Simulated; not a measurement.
Values are calculated unless marked as measured or tabulated.
Rf3+, 101 electrons, occupied as [Rn] 5f14 6f1 (not the ground configuration). Code: a radial shooting solver on a logarithmic mesh with Libxc functionals. Model: scalar-relativistic Kohn-Sham, r2SCAN, spin-unpolarised, spherical densities, finite nucleus; meta-GGA in the generalised Kohn-Sham scheme; Fermi nuclear charge, rms radius 5.95 fm (estimated from 0.836 A^(1/3) + 0.57 fm).

Radial electron density D(r) = 4 pi r^2 rho(r):

```
   r/bohr * D(r) (the largest magnitude, 208, reaches the edge; | marks zero)
  0.00291 |                              *
  0.00404 |                                    *
 0.005608 |                                        *
 0.007785 |                                        *
  0.01072 |                                     *
  0.01488 |                                   *
  0.02066 |                                         *
  0.02868 |                                                    *
  0.03982 |                                                      *
  0.05527 |                                             *
  0.07673 |                                                *
   0.1065 |                                                      *
   0.1479 |                                       *
   0.2036 |                                      *
   0.2827 |                                     *
   0.3924 |                 *
   0.5447 |               *
   0.7562 |           *
     1.05 |     *
    1.457 |  *
    2.023 |*
    2.808 *
    3.867 *
    5.368 *
    7.452 *
    10.34 *
```

D(r) has 6 maxima, at r = 0.00648, 0.0350, 0.101, 0.241, 0.553, 3.78 bohr, and minima at 0.0141, 0.0623, 0.174, 0.475, 3.63 bohr, inside which lie 1.80, 10.67, 30.30, 63.09, 100.30 electrons.

Run time: the calculation behind this took 0.17 s on one thread (processor not recorded).
